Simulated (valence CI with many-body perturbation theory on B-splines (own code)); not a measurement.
## E1 transitions of Fr73+

Method: configuration interaction combined with many-body perturbation theory (CI+MBPT): four valence electrons over a frozen Dirac-Fock core [Ne], radial functions for each j: 11 s, 11 p, 10 d, 8 f, 5 g, 2 h, with the one-electron correlation potential Σ1 (screened to all orders), the two-electron term Σ2, the three-electron term Σ3, Breit, model QED; selected single and double excitations, second order for the rest, scaled by the run's own slope (own B-spline code, finite nucleus).

The last digits are not significant, and no measured levels were compared; by estimate large intervals hold to a few tenths of a per cent, small ones and those within an open d or f shell to about a per cent. Among the levels kept, up to 590 cm⁻¹ of a level comes from second order outside the variational space, and about a tenth of that is noise between levels of different J, which matters for small intervals.

Lines 151 to 200 of 553 in falling wavelength, among levels below 3231.3 eV, chosen from the strongest by gf and those to the six lowest levels. Wavelengths and rates use the calculated energies. Electric multipoles are in the length gauge with retardation, E1 and E2 with the static RPA response of the core. Weak lines are less certain than strong ones. Lines between different terms over intervals too small for the method are left out, as are lines whose strength nearly cancels. The highest levels of a list are the least certain.

Levels are named by their leading jj configuration (3d3/2^4 stands for four electrons in 3d with j = 3/2), which in mixed levels can hold well under half, so a name can repeat and another be missing. Letters in brackets count levels of one name in rising energy.

| λ vac (nm) | Upper | Lower | A (s⁻¹) | log gf | Branch % |
| --- | --- | --- | --- | --- | --- |
| 2.666 | (3s^2 3p3/2 3d5/2) J=1 | (3s^2 3p3/2^2) J=0 | 7.14e+11 | -0.64 | 75.7 |
| 2.665 | (3s^2 3d3/2 3d5/2) J=2 | (3s^2 3p3/2 3d3/2) J=2 | 2.70e+11 | -0.84 | 1.5 |
| 2.664 | (3p1/2^2 3d3/2 3d5/2) J=4 | (3p1/2^2 3p3/2 3d3/2) J=3 | 4.09e+11 | -0.41 | 51.2 |
| 2.661 | (3s^2 3d3/2 3d5/2) J=2 | (3s^2 3p3/2 3d3/2) J=1 | 4.70e+11 | -0.60 | 2.7 |
| 2.660 | (3p1/2^2 3d3/2 3d5/2) J=1 | (3p1/2^2 3p3/2 3d3/2) J=1 | 2.37e+11 | -1.12 | 29.0 |
| 2.659 | (3s 3p1/2 3d5/2^2) J=3 [a] | (3s 3p1/2 3p3/2 3d5/2) J=2 [b] | 1.29e+11 | -1.02 | 9.7 |
| 2.657 | (3s 3p1/2^2 3d5/2) J=3 | (3s 3p1/2^2 3p3/2) J=2 | 5.14e+11 | -0.42 | 87.2 |
| 2.656 | (3s 3p3/2^2 3d5/2) J=3 [b] | (3s 3p3/2^3) J=2 | 1.62e+11 | -0.92 | 1.5 |
| 2.656 | (3s^2 3p1/2 3d5/2) J=2 | (3s^2 3p1/2 3p3/2) J=1 | 6.58e+11 | -0.46 | 87.6 |
| 2.655 | (3p1/2^2 3d5/2^2) J=2 | (3s 3p1/2 3d3/2 3d5/2) J=2 [a] | 2.36e+11 | -0.90 | 17.5 |
| 2.654 | (3p1/2^2 3p3/2 3d5/2) J=3 | (3p1/2^2 3p3/2^2) J=2 | 6.91e+11 | -0.29 | 22.2 |
| 2.654 | (3s 3p1/2 3p3/2 3d5/2) J=1 [c] | (3s 3p1/2 3p3/2^2) J=1 [a] | 5.38e+11 | -0.77 | 22.9 |
| 2.651 | (3s 3p1/2 3d5/2^2) J=0 | (3s 3p1/2 3p3/2 3d5/2) J=1 [b] | 8.01e+11 | -1.07 | 50.4 |
| 2.651 | (3s 3p3/2^2 3d5/2) J=2 [a] | (3s 3p3/2^3) J=2 | 9.24e+11 | -0.31 | 17.5 |
| 2.649 | (3s 3p1/2 3d3/2 3d5/2) J=4 [a] | (3s 3p1/2 3p3/2 3d3/2) J=3 [a] | 4.74e+11 | -0.35 | 63.7 |
| 2.649 | (3s 3p1/2 3p3/2 3d5/2) J=2 [b] | (3s 3p1/2 3p3/2^2) J=3 | 1.71e+11 | -1.05 | 5.9 |
| 2.646 | (3s 3p1/2 3p3/2 3d5/2) J=2 [c] | (3s 3p1/2 3p3/2^2) J=1 [a] | 6.76e+11 | -0.45 | 19.9 |
| 2.641 | (3s 3p1/2 3d5/2^2) J=2 [a] | (3s 3p1/2 3p3/2 3d5/2) J=3 [a] | 1.89e+11 | -1.01 | 13.1 |
| 2.640 | (3s 3p1/2 3p3/2 3d5/2) J=3 [a] | (3s 3p1/2 3p3/2^2) J=2 [a] | 8.03e+11 | -0.23 | 79.1 |
| 2.639 | (3s 3p1/2 3d3/2 3d5/2) J=2 [c] | (3s 3p1/2 3p3/2 3d3/2) J=1 [b] | 4.24e+11 | -0.66 | 4.0 |
| 2.638 | (3s 3p1/2 3d3/2 3d5/2) J=3 [a] | (3s 3p1/2 3p3/2 3d3/2) J=2 [a] | 5.78e+11 | -0.37 | 77.2 |
| 2.636 | (3s 3p1/2 3d3/2 3d5/2) J=5 | (3s 3p1/2 3p3/2 3d3/2) J=4 | 5.80e+11 | -0.18 | 90.0 |
| 2.635 | (3s 3p1/2 3d3/2 3d5/2) J=4 [c] | (3s 3p1/2 3p3/2 3d3/2) J=3 [c] | 2.37e+11 | -0.65 | 1.7 |
| 2.635 | (3s^2 3d3/2 3d5/2) J=1 | (3s^2 3p3/2 3d3/2) J=0 | 3.69e+11 | -0.94 | 2.2 |
| 2.634 | (3s 3p1/2 3d5/2^2) J=3 [a] | (3s 3p1/2 3p3/2 3d5/2) J=4 [b] | 1.17e+11 | -1.07 | 8.9 |
| 2.634 | (3s 3p1/2 3p3/2 3d5/2) J=3 [d] | (3s 3p1/2 3p3/2^2) J=2 [b] | 8.17e+11 | -0.23 | 11.6 |
| 2.633 | (3p1/2^2 3p3/2 3d5/2) J=2 | (3s 3p1/2 3p3/2 3d3/2) J=2 [a] | 2.46e+11 | -0.89 | 11.3 |
| 2.633 | (3s 3p1/2 3p3/2 3d5/2) J=2 [c] | (3s 3p1/2 3p3/2^2) J=2 [b] | 2.60e+11 | -0.87 | 7.7 |
| 2.631 | (3s 3p1/2 3p3/2 3d5/2) J=1 [b] | (3s 3p1/2 3p3/2^2) J=0 | 4.14e+11 | -0.89 | 13.3 |
| 2.630 | (3p1/2^2 3d5/2^2) J=4 | (3s 3p1/2 3d3/2 3d5/2) J=3 [a] | 1.31e+11 | -0.91 | 11.2 |
| 2.630 | (3s^2 3d3/2 3d5/2) J=1 | (3s^2 3p3/2 3d3/2) J=1 | 3.43e+11 | -0.97 | 2.0 |
| 2.627 | (3p1/2^2 3d3/2 3d5/2) J=3 | (3p1/2^2 3p3/2 3d3/2) J=2 | 2.67e+11 | -0.71 | 37.0 |
| 2.625 | (3s 3p3/2^2 3d5/2) J=2 [c] | (3s 3p3/2^3) J=1 | 1.38e+12 | -0.15 | 7.5 |
| 2.620 | (3s 3p1/2 3d5/2^2) J=1 [b] | (3s 3p1/2 3p3/2 3d5/2) J=2 [c] | 3.22e+11 | -1.00 | 16.7 |
| 2.618 | (3s 3p1/2 3d3/2 3d5/2) J=1 [a] | (3s 3p1/2 3p3/2 3d3/2) J=1 [a] | 3.15e+11 | -1.01 | 35.6 |
| 2.617 | (3s 3p1/2 3d3/2 3d5/2) J=4 [b] | (3s 3p1/2 3p3/2 3d3/2) J=4 | 9.72e+10 | -1.05 | 7.0 |
| 2.613 | (3p1/2^2 3d3/2 3d5/2) J=1 | (3p1/2^2 3p3/2 3d3/2) J=0 | 2.46e+11 | -1.12 | 30.0 |
| 2.613 | (3s 3p1/2 3d5/2^2) J=1 [b] | (3s 3p1/2 3p3/2 3d5/2) J=1 [c] | 3.06e+11 | -1.03 | 15.9 |
| 2.611 | (3s^2 3d3/2 3d5/2) J=4 | (3s^2 3p3/2 3d3/2) J=3 | 7.29e+11 | -0.17 | 5.3 |
| 2.609 | (3p1/2^2 3d5/2^2) J=0 | (3p1/2^2 3p3/2 3d5/2) J=1 | 1.02e+12 | -0.98 | 64.1 |
| 2.608 | (3s 3p1/2 3d5/2^2) J=3 [a] | (3s 3p1/2 3p3/2 3d5/2) J=3 [b] | 5.98e+11 | -0.37 | 45.2 |
| 2.602 | (3s 3p1/2 3d3/2 3d5/2) J=1 [a] | (3s 3p1/2 3p3/2 3d3/2) J=0 [a] | 3.82e+11 | -0.93 | 43.2 |
| 2.602 | (3s^2 3p3/2 3d5/2) J=3 | (3s^2 3p3/2^2) J=2 | 1.28e+12 | -0.04 | 99.7 |
| 2.601 | (3s^2 3d5/2^2) J=0 | (3s^2 3p3/2 3d5/2) J=1 | 1.69e+12 | -0.76 | 94.5 |
| 2.600 | (3p1/2^2 3d5/2^2) J=4 | (3p1/2^2 3p3/2 3d5/2) J=4 | 2.25e+11 | -0.69 | 19.1 |
| 2.596 | (3s 3p1/2 3d3/2 3d5/2) J=2 [a] | (3s 3p1/2 3p3/2 3d3/2) J=1 [a] | 2.78e+11 | -0.85 | 10.0 |
| 2.593 | (3s 3p1/2 3d5/2^2) J=2 [b] | (3s 3p1/2 3p3/2 3d5/2) J=2 [b] | 4.03e+11 | -0.69 | 22.2 |
| 2.582 | (3s 3p1/2 3p3/2 3d5/2) J=4 [c] | (3s 3p1/2 3p3/2^2) J=3 | 5.18e+11 | -0.33 | 11.3 |
| 2.580 | (3s 3p1/2 3d3/2 3d5/2) J=4 [c] | (3s 3p1/2 3p3/2 3d3/2) J=3 [b] | 4.20e+11 | -0.42 | 3.0 |
| 2.579 | (3s 3p1/2 3d5/2^2) J=2 [a] | (3s 3p1/2 3p3/2 3d5/2) J=2 [a] | 8.52e+11 | -0.37 | 59.1 |

Q: How does gf follow from A for the line at 2.660 nm?

A: gf = 1.4992 × (2J+1)_upper × A / σ², with σ = 3759690 cm⁻¹ and 2J+1 = 3: gf = 0.0756.

Cost: the calculation behind this took 2 min (wall time) on one thread of AMD EPYC 7R43 (Zen 3). The host was shared with other jobs.
